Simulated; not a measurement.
Input (wB97X-V/def2-TZVP):

Input:
```yaml
crystal:
  periodic: [false, false, false]
  atoms:
    - {symbol: I, position_ang: [-0.00000000, -0.00000000, -0.02991592]}
    - {symbol: H, position_ang: [0.00000000, 0.00000000, 1.58554378]}
basis:
  gaussian:
    orbitals: def2-TZVP
hamiltonian:
  xc: {name: wB97X-V}
relax: {f_tol: 0.003, max_steps: 100}
```

Output:

```
WARN dft: RAYON_NUM_THREADS=1 ignored (pool sized by the plan → 1); use --threads N
Functional definition: wB97X-V
integrals: 0.02 GiB planned
433 factors; their error is unknown
integrals: 0.05 GiB planned
111 factors; integrals over basis functions are off by at most 3.6e-6 eV
mean field: 0.16 GiB planned
mean field evaluation 1: about -8116.5355 eV, gradient 7.2e0 eV
mean field evaluation 2: about -8116.7251 eV, gradient 5.2e0 eV
mean field evaluation 4: about -8116.7730 eV, gradient 2.6e-1 eV
mean field evaluation 8: about -8116.9646 eV, gradient 1.4e-2 eV
mean field -8116.96462849 eV, -298.2929482208 hartree, gradient 3.8e-5 eV, S^2 0.000000; 0 other end points of the search recorded, 0 dependent functions left out
the calculation of the forces begins
reference -8116.96462728 eV, -298.2929481765 hartree; 13, 13 occupied and 43, 43 virtual orbitals, 433 factors
relax step   1: F+E_penalty+E_count = -8116.96462849 eV  Δ(F+E_penalty+E_count) = +0.000e0 eV  max|allowed force component| = 2.303e-1 eV/Å  Δτ_max = 0.0000 Å  (25 SCF iters, accepted)
these checks for a lower state are left out or cut short: starts, cluster_reference, orbital_swaps, neighbouring_geometries, increment
integrals: 0.02 GiB planned
433 factors; their error is unknown
integrals: 0.05 GiB planned
111 factors; integrals over basis functions are off by at most 3.6e-6 eV
mean field: 0.16 GiB planned
mean field evaluation 16: about -8116.7744 eV, gradient 1.4e-3 eV
mean field -8116.96562776 eV, -298.2929849431 hartree, gradient 1.8e-5 eV, S^2 0.000000; 0 other end points of the search recorded, 0 dependent functions left out
the calculation of the forces begins
reference -8116.96562655 eV, -298.2929848988 hartree; 13, 13 occupied and 43, 43 virtual orbitals, 433 factors
relax step   2: F+E_penalty+E_count = -8116.96562776 eV  Δ(F+E_penalty+E_count) = -9.993e-4 eV  max|allowed force component| = 1.144e-1 eV/Å  Δτ_max = 0.0083 Å  (31 SCF iters, accepted)
these checks for a lower state are left out or cut short: starts, cluster_reference, orbital_swaps, neighbouring_geometries, increment
integrals: 0.02 GiB planned
433 factors; their error is unknown
integrals: 0.05 GiB planned
111 factors; integrals over basis functions are off by at most 3.6e-6 eV
mean field: 0.16 GiB planned
mean field -8116.96593440 eV, -298.2929962122 hartree, gradient 1.8e-5 eV, S^2 0.000000; 0 other end points of the search recorded, 0 dependent functions left out
the calculation of the forces begins
reference -8116.96593320 eV, -298.2929961679 hartree; 13, 13 occupied and 43, 43 virtual orbitals, 433 factors
relax step   3: F+E_penalty+E_count = -8116.96593440 eV  Δ(F+E_penalty+E_count) = -3.066e-4 eV  max|allowed force component| = 1.272e-3 eV/Å  Δτ_max = 0.0027 Å  (31 SCF iters, accepted)
integrals: 0.02 GiB planned
433 factors; their error is unknown
integrals: 0.05 GiB planned
111 factors; integrals over basis functions are off by at most 3.6e-6 eV
mean field: 0.16 GiB planned
mean field evaluation 32: about -8116.7747 eV, gradient 1.7e-4 eV
mean field -8116.96593440 eV, -298.2929962122 hartree, gradient 1.8e-5 eV, S^2 0.000000; 1 other end points of the search recorded, 0 dependent functions left out
the calculation of the forces begins
reference -8116.96593320 eV, -298.2929961679 hartree; 13, 13 occupied and 43, 43 virtual orbitals, 433 factors
Total energy: -8116.96593320 eV, -298.2929961679 hartree
Atom 0 at    -0.000000     0.000000    -0.024263 Å, force    -0.000000     0.000000    -0.001272 eV/Å
Atom 1 at     0.000000    -0.000000     1.579891 Å, force    -0.000000    -0.000000     0.001272 eV/Å
Dipole moment:    -0.000000     0.000000     0.106122 e Å
```
